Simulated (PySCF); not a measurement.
## Computed vibrations of [Sm(CH3)3]−

[Sm(CH3)3]− (singlet in the valence; each metal's 4f electrons, 6 of them, lie in its core potential, out of spins and levels). PySCF 2.14.0, RKS PBE0, Sm lcecp-0-SVP with ECP52, C def2-SVP, H def2-SVP; non-relativistic Hamiltonian with scalar-relativistic core potentials where named; density fitting; no spin-orbit coupling. Central differences of gradients.

```xyz
13

Sm    0.0000    0.0000    0.0000
C     2.7227   -0.0051    0.0000
H     3.1743    0.5101   -0.8784
H     3.1743    0.5101    0.8784
H     3.1833   -1.0186    0.0000
C    -1.3569    2.3605    0.0000
H    -2.0289    2.4940   -0.8784
H    -2.0289    2.4940    0.8784
H    -0.7095    3.2661    0.0000
C    -1.3658   -2.3554    0.0000
H    -1.1454   -3.0041   -0.8784
H    -1.1454   -3.0041    0.8784
H    -2.4738   -2.2475    0.0000
```

Run from Python with OMP_NUM_THREADS=2. Where DIIS fails, smearing, a level shift and second-order steps follow.
It took 95 s on 2 threads of Arm Neoverse V1, with other jobs on the host.

**Question.** What are the harmonic wavenumbers and infrared intensities?

**Answer.** Modes are labelled in C3h; negative numbers are unstable modes, those under 60 cm⁻¹ near the noise; a finer grid moves soft modes by up to 10 cm⁻¹.
```csv
cm⁻¹,km/mol,symmetry
-57,–,a''
-55,–,e''
-55,–,e''
39,42.9,a''
64,3.6,e'
64,3.6,e'
249,0.0,a'
265,0.0,e''
265,0.0,e''
272,37.0,e'
272,37.0,e'
295,0.0,a'
305,260.9,a''
360,150.2,e'
360,150.2,e'
1062,0.4,e'
1062,0.4,e'
1063,0.0,a'
1419,0.0,a'
1421,2.8,e'
1421,2.8,e'
1422,0.0,e''
1422,0.0,e''
1422,10.6,a''
2932,163.1,e'
2932,163.1,e'
2936,0.0,a'
3009,0.0,e''
3009,0.0,e''
3010,313.8,a''
3016,0.0,a'
3018,154.8,e'
3018,154.8,e'
```

**Question.** Is this a minimum?

**Answer.** Probably not: 3 unstable, though so soft as to be near the noise; the lowest moves the atoms so:
```
Sm   0.00  0.00  0.00
C    0.00  0.00  0.00
H    0.01  0.29  0.18
H   -0.01 -0.29  0.18
H    0.00  0.00 -0.32
C    0.00  0.00  0.00
H   -0.26 -0.13  0.18
H    0.26  0.13  0.18
H    0.00  0.00 -0.32
C    0.00  0.00  0.00
H    0.24 -0.16  0.18
H   -0.24  0.16  0.18
H    0.00  0.00 -0.32
```

An lcecp potential fixes the number of 4f electrons, so in runs with it no electron can move into or out of that shell.
